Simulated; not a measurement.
A set of 12 reactions (ligand exchange), with CCSD(T)/CBS values in kJ/mol:

```csv
reaction,ΔE
`NBS` + HBr → `NBBr` + H₂S,-18.8
`C[SiH](O)[GeH2][OH]` + CH₃NH₂ → `C[NH][GeH2][OH]` + `C[SiH2]O`,-15.8
`[SiH3]C[SiH2]Br` + `[AlH2][O]CS` → `[AlH2][O]CS[SiH3]` + `C[SiH2]Br`,-54.3
`N#[C][SnH2][C]#N` + HCl → `N#[C][SnH2][Cl]` + `C#N`,-67.8
`O[SiH2][S][GeH3]` + `OCO` → `OCO[SiH2]O` + `[SH][GeH3]`,-35.8
`[OH][AlH][SiH2]P` + H–F → `F[SiH2]P` + `[OH][AlH2]`,-114.5
`C[SiH2][B]([AlH2])[SiH3]` + `O[SiH3]` → `[AlH2][B]([SiH3])O[SiH3]` + `C[SiH3]`,-115.3
`O[Si](O)(Cl)[SiH](Cl)Cl` + H–F → `O[Si](O)(F)Cl` + `Cl[SiH2]Cl`,-157.7
`CCB(O)O` + CH₃OH → `CCB(O)OC` + H₂O,-4.7
`F[SiH2][SnH3]` + `CO[SiH](O)F` → `CO[SiH](F)O[SiH2]F` + `[SnH4]`,-111.1
`[GeH3][SiH2][GeH2][GeH3]` + `NCS` → `SC[NH][GeH3]` + `[GeH3][SiH2][GeH3]`,28.3
`B[SiH2]BO` + `[OH][GeH3]` → `B[O][GeH3]` + `OB[SiH3]`,-162.5
```

Isolated molecules relaxed with PBE0-D4/def2-TZVP; ΔE leaves out vibrations. CBS: MP2 limit from def2 TZ/QZ plus the TZ coupled-cluster correction, frozen cores. This one scheme is used for every species. Functionals use def2-TZVPP. B3LYP here is the variant with VWN-RPA as its local correlation; programs differ in this. Elements past krypton have def2 core potentials. For Br, Ge, Sn outer-core shells are correlated without core-valence functions, which leaves a few kJ/mol of doubt a bond. Scalar relativity is left out up to krypton. Each species was taken in one conformer, which may not be the lowest. Close contacts that the SMILES don't draw, and that count in the energies: S···Al 2.54 Å in `[AlH2][O]CS`; S···Al 2.50 Å in `[AlH2][O]CS[SiH3]`.

Give the mean, mean absolute and largest difference (level minus CCSD(T)/CBS, kJ/mol) for: r2SCAN-D4, B3LYP-D4, ωB97X-V, ωB97M-V, B2PLYP, PBE, r2SCAN, PBE0, B3LYP, MP2/def2-TZVPP, SCS-MP2/def2-QZVPP, HF/CBS(def2), MP2/CBS(def2), CCSD/CBS(def2). (Best estimate.)

The program gave:
```tsv
level	mean	mean absolute	largest
r2SCAN-D4	0.9	2.8	6.4
B3LYP-D4	-0.9	3.9	6.3
ωB97X-V	-1.3	2.9	-7.3
ωB97M-V	-2.7	4.0	-11.7
B2PLYP	-3.9	5.4	-11.9
PBE	9.2	9.6	23.0
r2SCAN	0.6	3.3	-5.9
PBE0	6.2	6.8	14.0
B3LYP	-2.5	6.0	-12.7
MP2/def2-TZVPP	-3.1	4.3	-8.5
SCS-MP2/def2-QZVPP	-5.4	5.9	-13.8
HF/CBS(def2)	-14.7	16.9	-44.8
MP2/CBS(def2)	-2.0	2.7	-5.8
CCSD/CBS(def2)	-1.3	2.0	-6.3
```

The largest T1 diagnostic in the set is 0.016, for `B[SiH2]BO` (customary mark 0.02).

CCSD(T)/CBS is a level of theory with its own doubt, and the functionals carry their triple-zeta basis error, so these figures describe this set and don't rank the functionals.

Wall times of runs on species here (2 to 15 atoms): PBE0-D4/def2-TZVPP single point (47 runs), 0.15 to 13 s each on 2 to 4 threads, plus one NVIDIA H100 GPU for 5 of the runs; B97M-V/def2-TZVPP single point (34 runs), 0.45 to 19 s each on 2 to 4 threads, plus one NVIDIA H100 GPU for one of the runs; MP2/def2-QZVPP single point (33 runs), 4.3 to 43 s each on 2 to 4 threads, plus one NVIDIA H100 GPU for 5 of the runs; PBE0-D4/def2-TZVP vibrational analysis (34 runs), 0.8 s to 5.2 min each on 2 to 4 threads, plus one NVIDIA H100 GPU for 2 of the runs. They ran on various AMD EPYC, Arm Neoverse and Intel Xeon processors (where recorded). Some hosts and some GPUs were shared, so the times are rough. The program was a development build.
